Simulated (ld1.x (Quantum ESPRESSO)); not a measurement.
**Logarithmic derivatives: zirconium (Zr), PAW**

| Property | Result |
| --- | --- |
| Element | Zr |
| Generator | ld1.x (Quantum ESPRESSO) 7.5 |
| Type | PAW |
| Functional | BP86 |
| Relativity | scalar-relativistic |
| Frozen core | [Ar] 3d10 |
| Valence charge | 12 |
| Reference configuration | 4s2 4p6 4d2 5s1.5 5p0.5 |
| Partial waves | 4s (bound): rcut 1.55, rcutus 1.85 bohr; 5s (bound): rcut 1.55, rcutus 1.85 bohr; 4p (bound): rcut 1.80, rcutus 2.15 bohr; 5p (bound): rcut 1.80, rcutus 2.15 bohr; 4d (bound): rcut 2.50, rcutus 3.25 bohr; 4d channel at 2 Ry: rcut 2.50, rcutus 3.25 bohr |
| Local potential | all-electron potential smoothed inside 2.20 bohr (lloc = -1) |
| Core correction | a·sin(br)/r model core, default radius (core density twice the valence density) |
| Augmentation charge | GAUSS, radius 1.60 bohr |

The phase is arctan(r·u′/u) with u = r·R(r), unwrapped; energies in Ry, scanned from -6 to 5 Ry. A pole is an energy at which the radial function vanishes at the test radius. The pseudo phase is shifted by a multiple of π to meet the all-electron one at the reference energy, and phase errors are pseudo minus all-electron; the curves can meet again beyond the range given. Levels narrower than the energy grid can be missing from the lists of poles.

Q: For each channel, where are the poles, and over which energies does the pseudopotential scatter like the atom?

A:

```tsv
channel	radius (bohr)	reference energy (Ry)	poles, all-electron	poles, pseudo	unbroken range about the reference energy with phases within 0.05 rad	phase error 1 Ry above the reference energy (rad)
s	3.55	-0.36	-4.05, 0.65	-4.05, 0.65	below 2.6	+0.000
p	3.55	-0.14	-2.42, 1.41	-2.42, 1.33, 3.69	below 1.9	-0.007
d	3.55	-0.31	-0.12, 2.93	-0.12, 2.92	below 4.6	-0.006
```

The ghost test of this file was not conclusive. Its overlap operator is not positive definite in a basis up to 400 Ry (lowest eigenvalue s -0.20), so the file is unfit for use: the generalised eigenproblem breaks down once the basis is large enough, and its test numbers describe a broken file.

Phases in the p channel:

```
E (Ry)  all-electron  pseudo
 -6.00         1.451   1.451
 -5.48         1.445   1.445
 -4.96         1.438   1.438
 -4.44         1.429   1.429
 -3.92         1.418   1.418
 -3.40         1.403   1.403
 -2.88         1.381   1.381
 -2.36        -1.714  -1.714
 -1.84        -1.795  -1.795
 -1.32        -1.853  -1.853
 -0.80        -1.966  -1.966
 -0.28        -2.349  -2.349
  0.24        -3.984  -3.986
  0.76        -4.539  -4.545
  1.28        -4.688  -4.701
  1.80        -4.773  -4.809
  2.32        -4.855  -5.026
  2.84        -4.987  -7.405
  3.36        -5.458  -7.788
  3.88        -7.207  -7.881
  4.40        -7.622  -7.950
  4.92        -7.737  -8.039
```

The calculation behind this took 3.1 s (wall time) on one thread (processor not recorded).
